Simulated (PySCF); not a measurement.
A structure optimised at PBE0-D3(BJ)/def2-SVP (Å):
```
atom  x, y, z in Å
Br1    1.6081   -0.3165    2.2213
C2     0.6100   -0.0085    0.6638
C3    -0.6244   -0.6665    0.3922
C4    -1.1505   -0.2671   -0.8062
S5    -0.1569    0.8925   -1.5911
C6     0.9922    0.8686   -0.3168
H7    -1.0851   -1.3958    1.0580
H8    -2.0778   -0.5975   -1.2724
H9     1.8845    1.4908   -0.3488
```

Charge 0, singlet.

**Question.** Read off the bonds between heavy atoms and their formal orders.

**Answer.** Br1–C2 1.88 Å (single); C2–C3 1.42 Å (aromatic); C3–C4 1.37 Å (aromatic); C4–S5 1.72 Å (aromatic); S5–C6 1.72 Å (aromatic); C2–C6 1.37 Å (aromatic). Bonds to hydrogen (Å): C3–H7 1.09; C4–H8 1.09; C6–H9 1.09. The orders are those of one drawing; other resonance forms can be drawn.

**Question.** Write the SMILES.

**Answer.** `Brc1ccsc1`, C4H3BrS, 3-bromothiophene. Among its features: aromatic ring with sulfur and C–Br bond.

**Question.** Name the point group.

**Answer.** Cs (every atom within 0.08 Å of its image).

**Question.** Which rings does it hold (smallest set)?

**Answer.** C2–C3–C4–S5–C6 (5 members, 0.00 Å rms from planarity).

**Question.** Classify the heavy atoms.

**Answer.** Br1: aryl bromine; C2: aromatic C–Br carbon; C3: aromatic CH carbon; C4: aromatic CH next to a ring sulfur; S5: thiophene-type sulfur; C6: aromatic CH next to a ring sulfur.

**Question.** What is the arrangement about C3?

**Answer.** It has 3 neighbours (C2, C4, H7) and is planar (angles 124.6°, 124.0° and 111.4°, sum 360.0°, 0.00 Å off the plane of its three neighbours).

**Question.** What is the arrangement about C6?

**Answer.** It has 3 neighbours (S5, C2, H9) and is planar (angles 128.0°, 121.3° and 110.7°, sum 360.0°, 0.00 Å off the plane of its three neighbours).

The numbers are calculated, not measured.

The PBE0-D3(BJ)/def2-SVP geometry optimisation behind this (9 atoms in its input) took 41 s of wall time on one thread of Intel Xeon at 2.3 GHz, with a peak memory of 0.53 GiB. The host was shared with other jobs.
